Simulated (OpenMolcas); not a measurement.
Ag2+: moving the ligands

Ag2+ with 6 ligands (cyanide (C-bound)) in octahedral coordination (Oh) at 2.32 Å. A charge of +0.667 e stands 2.8 Å behind each ligand. Ligand basis ANO-RCC-VDZP.

| Property | Result |
| --- | --- |
| Program | OpenMolcas |
| Method | CASSCF |
| Basis | ANO-RCC-VDZP [6s5p3d1f] |
| Scalar Hamiltonian | DKH2, point nucleus |
| Active space | 9 electrons in 5 orbitals (4d) |
| State averaging | 2S+1 = 2 even, 5 roots |
| Spin-orbit coupling | RASSI with atomic mean-field integrals over the reference wave functions |

Runs around this geometry, states (labels of O, the rotations of Oh). Energies in cm-1 above the lowest state or level, χT in cm3 K/mol; 10Dq is the gap between the two states.

| R (Å) | Ground state | First state of that spin | 10Dq | First gap with spin-orbit (degeneracies) | χT at 300 K |
| --- | --- | --- | --- | --- | --- |
| 2.18 | 2E | 2T2 25368 | 25368 | 23856 (4, 2) | 0.450 |
| 2.32 | 2E | 2T2 17498 | 17498 | 16019 (4, 2) | 0.498 |
| 2.43 | 2E | 2T2 13194 | 13194 | 11764 (4, 2) | 0.547 |

Taking |10Dq| as R^-n, n = -ln(13194 / 25368) / ln(2.43 / 2.18) = 6.0 between the shortest and longest distance. The point-charge formula for a cubic d site gives n = 5.

An orbital doublet at a regular site is open to a Jahn-Teller distortion, which this geometry leaves out. With metal d orbitals alone the field can be off either way by tens of per cent. Ligand-to-metal charge-transfer states are missing. No π* orbital is active, which lowers the field, and the bond length is a model value, so 10Dq can be off either way by tens of per cent, and charge-transfer states below the high d-d states are missing. The least metal-like active orbital is 73 % on the metal (Löwdin) and no ligand orbital is active, so the numbers are rough (holds for R = 2.18). The least metal-like active orbital is 78 % on the metal (Löwdin) and no ligand orbital is active, so the numbers are rough (holds for R = 2.32). The least metal-like active orbital is 81 % on the metal (Löwdin) and no ligand orbital is active, so the numbers are rough (holds for R = 2.43). No measured value stands beside these numbers; the geometry is a model, was not optimised and need not be the one that this ion takes.

Time and hardware: 3 timed runs behind this (inputs of 13 atoms) took 26 to 32 s of wall time each, on one thread of various AMD EPYC and Arm Neoverse processors. Launch command: `OMP_NUM_THREADS=1 MOLCAS_MEM=2457 MOLCAS_PROJECT=a pymolcas a.inp > a.log`. The hosts were shared with other jobs.
